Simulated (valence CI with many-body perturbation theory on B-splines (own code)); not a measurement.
# Level structure of Ds XLVII

Calculated by relativistic CI+MBPT: four valence electrons over a frozen Dirac-Fock core [Kr] 4d10 4f14, a basis of 11 s, 11 p, 10 d, 8 f, 5 g, 2 h functions for each j, with the one-electron correlation potential Σ1, the two-electron term Σ2, the three-electron term Σ3, Breit, model QED; selected CI, second order for the rest, scaled by the run's own slope (own B-spline code, finite nucleus).

No measured spectrum was set against this ion. As an estimate, large intervals hold to a few tenths of a per cent, small ones and those within an open d or f shell to about a per cent. The list stops below the first excitations out of the core. The start configuration was taken from a lighter ion of the sequence.

Levels 1 to 5 of 5, with energies above the lowest level, (5s^2 5p1/2^2) J=0. "Leading %" is the weight of the configuration and term that name the level; weights of strongly mixed levels are sums over their largest components and can fall short. In the jj column 3d3/2^4 stands for four electrons in 3d with j = 3/2.

```tsv
No.	Configuration	Term	J	E (eV)	Leading %	Second component	g	Leading jj
1	5s²5p²	³P	0	0.00	68	32 % 5s²5p² ¹S		5s^2 5p1/2^2 (100 %)
2	5s²5p²	³P	1	235.17	100		1.497	5s^2 5p1/2 5p3/2 (100 %)
3	5s²5p²	¹D	2	238.57	65	34 % 5s²5p² ³P	1.166	5s^2 5p1/2 5p3/2 (100 %)
4	5s5p³	³P°	2	342.74	48	25 % 5s5p³ ⁵S°	1.517	5s 5p1/2^2 5p3/2 (99 %)
5	5s5p³	³D°	1	354.21	30	30 % 5s5p³ ¹P°	1.129	5s 5p1/2^2 5p3/2 (97 %)
```

The ionisation energy to 5s²5p ²P°1/2 of the next ion comes out as 2129.2 eV. All 5 levels together are meant to be complete up to 361.97 eV.

The run behind this took 91 s on one thread of Arm Neoverse V1. The host was shared with other jobs.
